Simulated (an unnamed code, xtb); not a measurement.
# Isomers of CH7FSSi2 in order of energy

4 gas-phase structures of CH7FSSi2, from a drawn sample of its isomers (lower ones may exist). Each was relaxed with GFN2-xTB; where two conformers were screened, the lower at r2SCAN-D4/def2-SVP is listed:

A. `CS[SiH2][SiH2]F`, a singlet
B. `C[SiH2][Si@H](F)S`, a singlet
C. `C[Si@H](F)S[SiH3]`, a singlet
D. `F[SiH2]SC[SiH3]`, a singlet

Question: Make a reasoned guess at their ranking by r2SCAN-D4/def2-SVP single-point energy.

Answer: Calculated order at r2SCAN-D4/def2-SVP: C (0.0), B (19.1), D (33.5), A (36.3) kcal/mol.

Energies above the lowest of each column, in kcal/mol; the last columns are at PBE-D3(BJ)/def2-SVP geometries and were run for some of them only (a dash: not run or not comparable):

```
structure  GFN2-xTB  HF/STO-3G  r2SCAN-D4/def2-SVP  PBE-D3(BJ)/def2-SVP  CCSD(T)/def2-SVP + ΔMP2/def2-TZVPP
        C       0.0        0.0                 0.0                  0.0                                 0.0
        B      25.8       13.9                19.1                 14.4                                18.5
        D      20.2       26.2                33.5                 30.9                                31.6
        A      23.3       22.6                36.3                    –                                   –
```

Every level run on C puts it lowest or level with the lowest. Flexible structures stand in one conformer each, not always the lowest. Frequencies (GFN2-xTB) were run for B, C, D alone. ΔMP2 is the change of the MP2 energy from the smaller to the larger basis.

Over these structures GFN2-xTB departs from r2SCAN-D4/def2-SVP by 8.2 kcal/mol on average once a common shift is removed. The r2SCAN-D4/def2-SVP energy: about 2.3 s on a shared host (unnamed code, xtb 6.7.1).

Hardware for the timed runs behind this: 2 threads of Intel Xeon at 2.7 GHz. The machines were shared with other jobs. The unnamed code was a development build.
